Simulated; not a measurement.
Correlation energies from several functionals, in hartree. Species: N [He] 2s2 2p3; Ac3+ [Rn]. Calculated with a radial shooting solver on a logarithmic mesh with Libxc functionals: non-relativistic Kohn-Sham, PBE, spin-polarised, spherical densities, point nucleus. Every spin shell is full or empty, so the densities are truly spherical. Functionals are evaluated on that one density, not self-consistently.

functional         N     Ac3+
PW92        -0.42616  -9.1867
VWN5        -0.42858  -9.2230
PBE         -0.17861  -5.4263
PBEsol      -0.21466  -6.0658
OP (B88)    -0.19313  -4.6595
TPSS        -0.18346  -5.4239
revTPSS     -0.19172  -5.4665
SCAN        -0.18043  -5.4476
Tao-Mo      -0.15232  -5.3099

Run times: of two timed runs behind this, the shorter needed 0.09 s of wall time and the longer 0.28 s, on one thread (processor not recorded).
